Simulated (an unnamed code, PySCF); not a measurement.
C2H4FNOSi, SMILES C(=N[SiH2]CF)=O. Atoms are numbered in the order given.

```xyz
10

O      2.8889    -1.2185    -0.4592
C      1.9563    -0.5751    -0.1629
N      1.0060     0.0841     0.1540
Si    -0.4076     1.0166     0.4648
C     -1.9369    -0.0968     0.3301
F     -2.0652    -0.5606    -0.9733
H     -0.3328     1.5694     1.8453
H     -0.4937     2.1125    -0.5344
H     -1.8596    -0.9602     1.0161
H     -2.8492     0.4643     0.6083
```
Charge 0, spin multiplicity 1.

The structure is a stationary point at B3LYP-D3(BJ)/def2-SVP. The structure was generated by enumeration, and PubChem lists no compound with its InChIKey, so it may never have been made. The values are those of a single conformer.

Two levels are set side by side: PBE-D3(BJ)/def2-SVP (unnamed code) and B3LYP-D3(BJ)/def2-SVP (unnamed code). Each level has its own optimised geometry; the coordinates shown are those of the second. Frequencies come from the Hessian of PySCF at each geometry. Differences are taken from unrounded values.

| quantity | B3LYP-D3(BJ) |
|---|---|
| mean bond length (Å) | 1.396 |
| bond O1–C2 (Å) | 1.171 |
| bond C2–N3 (Å) | 1.199 |
| bond N3–Si4 (Å) | 1.722 |
| bond Si4–C5 (Å) | 1.897 |
| bond C5–F6 (Å) | 1.389 |
| bond Si4–H7 (Å) | 1.489 |
| bond Si4–H8 (Å) | 1.486 |
| bond C5–H9 (Å) | 1.105 |
| bond C5–H10 (Å) | 1.107 |
| highest harmonic wavenumber (cm⁻¹) | 3069 |
| mean harmonic wavenumber (cm⁻¹) | 1116 |
| zero-point energy (kcal/mol) | 38.30 |

Question: What does PBE-D3(BJ) give, and how far is it from B3LYP-D3(BJ)? (Estimate from the structure and the level; the computed values follow.)

Answer: 
| quantity | PBE-D3(BJ) | PBE-D3(BJ) minus B3LYP-D3(BJ) |
|---|---|---|
| mean bond length (Å) | 1.405 | 0.009 |
| bond O1–C2 (Å) | 1.182 | 0.011 |
| bond C2–N3 (Å) | 1.209 | 0.010 |
| bond N3–Si4 (Å) | 1.728 | 0.006 |
| bond Si4–C5 (Å) | 1.904 | 0.008 |
| bond C5–F6 (Å) | 1.392 | 0.003 |
| bond Si4–H7 (Å) | 1.503 | 0.014 |
| bond Si4–H8 (Å) | 1.500 | 0.014 |
| bond C5–H9 (Å) | 1.115 | 0.009 |
| bond C5–H10 (Å) | 1.116 | 0.009 |
| highest harmonic wavenumber (cm⁻¹) | 2997 | -72 |
| mean harmonic wavenumber (cm⁻¹) | 1081 | -36 |
| zero-point energy (kcal/mol) | 37.08 | -1.22 |

GGA bonds tend to be longer and softer than those of functionals with exact exchange. Differences between two approximate levels are no errors against the true value.
